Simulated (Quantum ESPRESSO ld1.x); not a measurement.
Input file for ld1.x (Quantum ESPRESSO 7.5):

```
 &input
    atom='Gd',
    iswitch=1,
    rel=1,
    lsd=1,
    dft='PW',
    config='1s1',
    verbosity='high',
    prefix='ld1',
    max_out_wfc=37,
    file_charge='ld1.rho',
 /
```

Command: `OMP_NUM_THREADS=1 ld1.x < ld1.in > ld1.out`

It prints:

```
     Program LD1 v.7.5 starts

     --------------------------- All-electron run ----------------------------

     scalar relativistic calculation

     atomic number is 64.00
     dft =PW   lsd =1 sic =0 latt =0  beta=0.20 tr2=1.0E-14
     Exchange-correlation= PW
                           (   1   4   0   0   0   0   0)
     mesh =2097 r(mesh) = 100.39545 a.u. xmin = -8.00 dx = 0.00800
     1 Ry =  13.60569312 eV, c = 137.03599908

     n l     nl                  e(Ry)          e(Ha)          e(eV)
     1 0     1S 1( 1.00)   -4310.602579363   -2155.301289682 -58648.7358700
     1 0     1S 2( 0.00)   -4261.765990964   -2130.882995482 -57984.2802351

     final scf error:  1.5E-15 reached in   8 iterations

     Etot =   -4341.741445 Ry,   -2170.870722 Ha,  -59072.401719 eV
     Total magnetization:    1.00 Bohr mag.

     Ekin =    4909.583124 Ry,    2454.791562 Ha,   66798.281341 eV
     Encl =   -9257.217972 Ry,   -4628.608986 Ha, -125950.866896 eV
     Eh   =      43.698629 Ry,      21.849315 Ha,     594.550140 eV
     Exc  =     -37.805226 Ry,     -18.902613 Ha,    -514.366305 eV

     normalization and overlap integrals

     s(1S/1S) =  1.000000  <r> =   0.0217  <r2> =    0.0006  r(max) =   0.0139
     s(1S/1S) =  1.000000  <r> =   0.0218  <r2> =    0.0006  r(max) =   0.0139

     ------------------------ End of All-electron run ------------------------
```

Run on one thread of a shared host, so times are rough (Intel(R) Xeon(R) Processor @ 2.60GHz): 0.29 s of CPU time, 1 s wall, 8 iterations on 2097 mesh points.
